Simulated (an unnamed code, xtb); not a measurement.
One start relaxed at several levels (xtb for GFN2-xTB, else the unnamed code in def2-TZVP; the unnamed code runs unrestricted): C2H7Si (intended: SMILES [CH2][SiH2]C), torsions set: C1-Si2-C3-H8 = 120 deg, H4-C1-Si2-C3 = -60 deg.

```xyz
10

C     -0.9288     1.4065     0.2996
Si     0.1124    -0.0523     0.7371
C      0.5765    -0.9831    -0.8565
H     -0.5820     2.1931    -0.3442
H     -1.9311     1.5390     0.6641
H      1.3569     0.3708     1.4045
H     -0.6213    -0.9364     1.6544
H      1.6549    -1.0217    -0.9904
H      0.1486    -0.5067    -1.7355
H      0.2138    -2.0091    -0.8331
```
Charge 0, spin multiplicity 2.

Bonds are judged by distance (1.2 times the sum of covalent radii, 1.32 for bridging hydrogen, 1.5 where pieces are held stiffly; atoms across a flat four-ring of two O, N, S or halogen bridges, and doubly bridged s-block atoms, are not joined).

The multiplicity alone is fixed; the levels may sit in different spatial states.

```tsv
level	first stationary point	lowering from it (kcal/mol)	final structure	point group	C–Si bonds (Å)	C–H bonds (Å)	Si–H bonds (Å)	lowest mode (cm⁻¹)	rough cost (core-s, shared machine)
GFN2-xTB	minimum	0.0	same bonds	C1	1.846 to 1.897	1.076 to 1.086	1.473 to 1.474	38	-
PBE	minimum	0.0	same bonds	C1	1.849 to 1.882	1.093 to 1.100	1.501 to 1.506	26	300
PBE0	minimum	0.0	same bonds	C1	1.843 to 1.870	1.086 to 1.093	1.492 to 1.494	30	400
```

GFN2-xTB: This xTB method has no spin polarisation; the multiplicity only sets the occupations.
PBE, PBE0: At the end point <S²> = 0.75.
